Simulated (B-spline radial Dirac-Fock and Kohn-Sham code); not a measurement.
The computed values come from a radial atomic solver: Dirac-Fock densities.

Question: This computed X-ray form factor belongs to an atom or ion in its tabulated ground configuration. Which?

| sin θ/λ (Å⁻¹) | f₀ |
| --- | --- |
| 0.14 | 38.979 |
| 0.16 | 38.158 |
| 0.39 | 27.591 |
| 0.55 | 22.436 |
| 0.78 | 17.996 |
| 1.31 | 11.097 |
| 1.57 | 8.723 |
| 2.65 | 4.998 |
| 3.15 | 4.247 |

Answer: Pd⁴⁺, with 42 electrons in [Kr] 4d6. f₀ tends to the number of electrons as s goes to zero, which the first rows give only roughly, and the rate of fall reflects the nuclear charge, 46.

Question: This computed X-ray form factor belongs to an atom or ion in its tabulated ground configuration. Which?

```
sin θ/λ (Å⁻¹)     f₀
          0.1  6.842
          0.5  4.275
          0.6  3.606
          0.9  2.247
          1.1  1.798
          1.4  1.466
          1.6  1.338
          2.5  0.908
          3.5  0.537
```

Answer: Mg⁵⁺, with 7 electrons in [He] 2s2 2p3. f₀ tends to the number of electrons as s goes to zero, which the first rows give only roughly, and the rate of fall reflects the nuclear charge, 12.

Question: This computed X-ray form factor belongs to an atom or ion in its tabulated ground configuration. Which?

| sin θ/λ (Å⁻¹) | f₀ |
| --- | --- |
| 0.2 | 16.918 |
| 0.3 | 14.855 |
| 0.35 | 13.767 |
| 0.45 | 11.713 |
| 0.6 | 9.307 |
| 1.1 | 5.990 |
| 1.6 | 4.198 |
| 2 | 3.004 |
| 6 | 0.769 |

Answer: Mn⁶⁺, with 19 electrons in [Ar] 3d1. f₀ tends to the number of electrons as s goes to zero, which the first rows give only roughly, and the rate of fall reflects the nuclear charge, 25.

Question: This computed X-ray form factor belongs to an atom or ion in its tabulated ground configuration. Which?

```
sin θ/λ (Å⁻¹)      f₀
         0.09  59.637
         0.13  57.403
         0.41  39.648
         0.73  27.286
         0.89  23.157
          1.3  16.993
         1.58  14.629
         2.31   9.653
         3.38   5.699
```

Answer: Gd²⁺, with 62 electrons in [Xe] 4f7 5d1. f₀ tends to the number of electrons as s goes to zero, which the first rows give only roughly, and the rate of fall reflects the nuclear charge, 64.

Question: This computed X-ray form factor belongs to an atom or ion in its tabulated ground configuration. Which?

```tsv
sin θ/λ (Å⁻¹)	f₀
0.18	38.758
0.22	38.640
0.27	38.460
0.33	38.198
0.4	37.831
2.4	18.793
2.93	15.711
3.57	13.030
5.33	7.969
```

Answer: Hs⁶⁹⁺, with 39 electrons in [Kr] 4d3. f₀ tends to the number of electrons as s goes to zero, which the first rows give only roughly, and the rate of fall reflects the nuclear charge, 108.
